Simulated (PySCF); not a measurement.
What settings do to a single point of Tm(NC)3

The sound run of Tm(NC)3 (singlet in the valence; each metal's 4f electrons, 12 of them, lie in its core potential, out of spins and levels) uses PySCF 2.14.0, RKS BP86, Tm lcecp-1-SVP with ECP58, N def2-SVP, C def2-SVP; non-relativistic Hamiltonian with scalar-relativistic core potentials where named; density fitting; no spin-orbit coupling, grid (50, 194), threshold 1e-8 Eh and 55 cycles, at the relaxed geometry:

```xyz
7

Tm    0.0000    0.0000    0.0000
N     2.1689    0.0000    0.0000
C     3.3695    0.0000    0.0000
N    -1.0845    1.8783    0.0000
C    -1.6848    2.9181    0.0000
N    -1.0844   -1.8783    0.0000
C    -1.6847   -2.9181    0.0000
```

There Tm1 has a Mulliken charge of 1.19 e and the dipole about the centre of mass is 0.00 D. Each run below changes one thing and starts from free metal ions and neutral atoms unless it says otherwise; with 55 cycles, smearing, a level shift and second-order steps follow where DIIS fails, and their cycles count. Energy shifts count from the sound run. On f atoms grids over 110 angular points are at least (60, 302).

```tsv
change	outcome	cycles	energy shift (eV)	largest force component (eV/Å)	charge on Tm1 (e)	dipole about the centre of mass (D)
spin (2S) set to 1, limit 83 cycles	refused	–	–	–	–	–
C7 put 1.1 Å from Tm1, limit 95 cycles	not converged	95	–	–	–	–
all coordinates × 1.12	converged	11	3.46	8.91	1.29	0.00
grid (99, 590)	converged	8	-0.0012	0.00	1.19	0.00
```

**Question.** How does the run with this change end: start from a density of up to 30 smeared cycles (not counted)?

**Answer.** outcome converged, cycles 8, energy shift (eV) 0.0000, largest force component (eV/Å) 0.01, charge on Tm1 (e) 1.19, dipole about the centre of mass (D) 0.00.

Forces carry noise of the integration grid, about 0.01 to 0.03 eV/Å.

A frequency check found unstable modes (1, the lowest at -16 cm⁻¹), so the relaxed geometry is a saddle point, or these are noise. An lcecp potential fixes the number of 4f electrons, so in runs with it no electron can move into or out of that shell.

Run times: 6 of the runs behind this (PySCF; inputs of 7 atoms; 1 unconverged or failed) lasted 8.3 to 44 s of wall time each (median 26 s), on 2 threads of Intel Xeon at 2.7 GHz. The hosts were shared, so the times are rough.
